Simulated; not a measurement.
Reactions of C2H7FOSi (`C[SiH](O)CF`).

Isolated molecules relaxed with PBE0-D4/def2-TZVP; ΔE leaves out vibrations. CCSD(T)/CBS adds triple-zeta CCSD(T) − MP2 to the extrapolated MP2 energy (def2 sets, frozen cores). This one scheme is used for every species. For Ga outer-core shells are correlated without core-valence functions, which leaves a few kJ/mol of doubt a bond. Scalar relativity is left out up to krypton. Each species was taken in one conformer, which may not be the lowest. Close contacts that the SMILES don't draw, and that count in the energies: Al···F 2.01 Å in `FC[SiH2][NH][AlH2]`.

Question: Order these by ΔE at CCSD(T)/CBS, lowest first. (An estimate is asked.)
A. `C[SiH](O)CF` + `C=C[SiH](O)O` → `C=C[Si@@H](O)O[Si@@H](C)O` + `CF`
B. `C[SiH](O)CF` + CH₃OH → `CO[SiH](C)O` + `CF`
C. `C[SiH](O)CF` + `[F][GaH2]` → `F[CH2][GaH][F]` + `C[SiH2]O`
D. `C[SiH](O)CF` + `N[SiH2]N[SiH2]O` → `C[SiH](O)N[SiH2]O` + `N[SiH2]CF`
E. `C[SiH](O)CF` + H₂S → `C[SiH](O)S` + `CF`
F. `C[SiH](O)CF` → `CO[SiH](C)F`
G. `C[SiH](O)CF` + `[NH2][AlH2]` → `FC[NH][AlH2]` + `C[SiH2]O`
H. `C[SiH](O)CF` + `[AlH2][NH][SiH2]O[SiH3]` → `C[SiH](O)O[SiH3]` + `FC[SiH2][NH][AlH2]`

Answer: F (-175.6 kJ/mol), A (-150.1 kJ/mol), B (-130.0 kJ/mol), E (-87.8 kJ/mol), H (-29.8 kJ/mol), D (-3.0 kJ/mol), C (+11.6 kJ/mol), G (+25.2 kJ/mol).

Largest T1 diagnostic: 0.014, for `[F][GaH2]`.

Wall times of runs on species here (3 to 18 atoms): PBE0-D4/def2-TZVP relaxation (20 runs), 0.6 s to 1.7 min each on 2 to 4 threads, plus one NVIDIA H100 GPU for 4 of the runs; PBE0-D4/def2-TZVP vibrational analysis (14 runs), 2.9 s to 2.9 min each on 2 to 4 threads. They ran on various AMD EPYC, Arm Neoverse and Intel Xeon processors (where recorded). Some hosts and some GPUs were shared, so the times are rough. The program was a development build.
